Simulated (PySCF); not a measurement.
Sb(Cl)2(Me) (CH₃Cl₂Sb), SMILES [CH3][Sb]([Cl])[Cl]. Atoms are numbered in the order given.

```xyz
7

Sb    -0.4754    -0.3287     0.0000
Cl     0.3724     0.9719     1.8322
Cl     0.3724     0.9719    -1.8322
C      1.1964    -1.7353     0.0000
H      1.7964    -1.5505    -0.9012
H      1.7964    -1.5505     0.9012
H      0.8123    -2.7663     0.0000
```
Charge 0, spin multiplicity 1.

The structure is a stationary point at B3LYP-D3(BJ)/def2-SVP. The geometry has at least one imaginary mode, so it is a saddle point at that level. The structure was generated by enumeration; whether it is a known compound was not checked. The def2 effective core potentials stand for the cores of Sb; spin–orbit coupling is left out.

These are PBE/def2-TZVP (PySCF) values and carry that method's errors.

Isolated molecule, no solvent.

```
Property                                                                                                        Value
---------------------------------------------------------------------------------------------  ----------------------
total energy                                                                                      -1200.26019 hartree
point group                                                                                                        Cs
highest occupied level                                                                                       -6.61 eV
lowest empty level                                                                                           -2.56 eV
orbital gap                                                                                                   4.05 eV
dipole moment                                                                                                  3.17 D
quadrupole, principal values (traceless, Buckingham form, about the centre of nuclear charge)   -5.44, 2.22, 3.22 D·Å
mean static polarisability                                                                      79.2 bohr³ (11.73 Å³)
polarisability, principal values                                                               67.6, 81.1, 88.8 bohr³
```
